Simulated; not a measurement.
The numbers below are computed, except where a source is named.
The nuclear charge of neutral moscovium is varied continuously with 115 electrons held in [Rn] 5f14 6d10 7s2 7p3 (a fixed model configuration). Level of theory: Dirac Kohn-Sham, PBEsol, spin-unpolarised, spherical densities, finite nucleus; open shells fill j = l - 1/2 first; Fermi nuclear charge, rms radius 6.1 fm (estimated from 0.836 A^(1/3) + 0.57 fm) (a radial shooting solver on a logarithmic mesh with Libxc functionals). By the Hellmann-Feynman theorem dE/dZ = E(electron-nucleus)/Z, the electronic potential at the nucleus (averaged over a nucleus of fixed radius).

| Z | E (hartree) | E(electron-nucleus)/Z (hartree) | HOMO | e(HOMO) (eV) | <r> HOMO (bohr) |
|---|---|---|---|---|---|
| 114.75 | -50657.6514 | -1239.95 | 7p3/2 | -1.092 | 4.175 |
| 115 | -50968.4557 | -1246.49 | 7p3/2 | -2.555 | 3.802 |
| 115.25 | -51280.9019 | -1253.08 | 7p3/2 | -4.190 | 3.554 |
| 115.5 | -51595.0020 | -1259.72 | 7p3/2 | -5.958 | 3.370 |
| 115.75 | -51910.7683 | -1266.41 | 7p3/2 | -7.841 | 3.222 |
| 116 | -52228.2137 | -1273.16 | 7p3/2 | -9.825 | 3.100 |

The central difference of E at Z = 115 is -1246.501 hartree, to compare with the third column; the second derivative is -26.3 hartree.

Cost: 6 timed runs behind this needed 0.22 to 0.24 s of wall time each (median 0.23 s), on one thread (processor not recorded).
